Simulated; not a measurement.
Basis sets compared for Cu(amdMe)(C2H2) (C6H11CuN2). Charge 0, multiplicity 1. Geometry r2SCAN-D4/def2-SVP. The program on 4 threads of Arm Neoverse V1 on a shared host; times are rough, and most runs start from earlier orbitals.

```xyz
20

Cu    1.069   -0.065   -1.232
N    -0.816   -0.293   -0.675
C    -2.159   -0.600   -1.071
C    -0.487    0.031    0.575
C    -1.490    0.086    1.693
N     0.815    0.285    0.701
C     1.446    0.647    1.938
H    -2.602   -1.445   -0.503
H    -2.173   -0.888   -2.133
H    -2.857    0.258   -0.963
H    -1.922   -0.914    1.866
H    -2.326    0.752    1.425
H    -1.046    0.440    2.633
H     2.523    0.793    1.765
H     1.352   -0.130    2.725
H     1.062    1.595    2.368
C     2.723    0.034   -2.216
C     1.792   -0.294   -3.004
H     3.743    0.276   -1.935
H     1.353   -0.569   -3.957
```

The restricted singlet is unstable towards broken spin symmetry in Hartree–Fock (as tested in another run); at PBE-D4/def2-SVP, PBE-D4/def2-TZVP, PBE-D4/def2-TZVPD, PBE0-D4/def2-SVP and others this wasn't settled.

Binding counts from free atoms (Cu doublet, N quartet, C triplet, H doublet) in the same basis, without a counterpoise term.

```tsv
level	functions	energy (Eh)	HOMO (eV)	LUMO (eV)	binding per atom (eV)	wall time
PBE-D4/def2-SVP	198	-1984.0859	-3.95	-1.37	4.33	3.4 s
PBE-D4/def2-TZVP (with forces)	359	-1984.7107	-4.14	-1.54	4.26	8.5 s
PBE0-D4/def2-SVP	198	-1984.1116	-5.08	-0.45	4.21	5.5 s
PBE0-D4/def2-TZVP	359	-1984.7216	-5.23	-0.60	4.14	14 s
```

Estimate the rows for PBE-D4/def2-TZVPD, PBE0-D4/def2-TZVPD.


```tsv
level	functions	energy (Eh)	HOMO (eV)	LUMO (eV)	binding per atom (eV)	wall time
PBE-D4/def2-TZVPD	443	-1984.7139	-4.18	-1.58	4.26	12 s
PBE0-D4/def2-TZVPD	443	-1984.7242	-5.26	-0.65	4.15	21 s
```
